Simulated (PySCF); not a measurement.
Compound: Ag(CO)(OH), CHAgO2 (singlet state).
SMILES: `[O+]#[C-]->[Ag][OH]`

The closed-shell ground state was solved at several levels (PySCF, density fitting, gas phase). Geometry: PBE0-D3(BJ)/def2-SVP; no solvent, vibrations or thermal averaging. Atoms past krypton carry effective core potentials; spin–orbit coupling is left out.

```csv
level,basis functions,HOMO (eV),LUMO (eV),gap (eV),dipole (D)
B3LYP/pcSseg-1 (def2-TZVP on Ag),96,-6.68,-2.56,4.12,3.77
PBE0/pcSseg-1 (def2-TZVP on Ag),96,-6.87,-2.31,4.56,3.97
```

Task: Estimate the row for CAM-B3LYP/def2-SVPD, a basis of 108 functions; the other rows only guide the guess.

Result: HOMO -8.47 eV, LUMO -1.36 eV, gap 7.11 eV, dipole 4.59 D.

Task: Over all these levels, which gives the widest orbital gap and which the narrowest?

Result: CAM-B3LYP/def2-SVPD (range-separated hybrid) has the widest, 7.11 eV, and B3LYP/pcSseg-1 (def2-TZVP on Ag) (global hybrid, 20 % exact exchange) the narrowest, 4.12 eV. Functional and basis both differ between the two, so the spread mixes both effects.

Task: How far do the dipole and the HOMO energy spread over the levels?

Result: The dipole runs from 3.77 to 4.59 D (mean 4.11 D) and the HOMO from -8.47 to -6.68 eV.

Wall times with 5 atoms in the input: B3LYP/pcSseg-1 Ag:def2-TZVP NMR shielding, 6.7 s; PBE0/pcSseg-1 Ag:def2-TZVP NMR shielding, 7 s; TDDFT CAM-B3LYP/def2-SVPD, 38 s. They ran on one thread (processor not recorded). The times give a sense of scale, and aren't a controlled comparison.
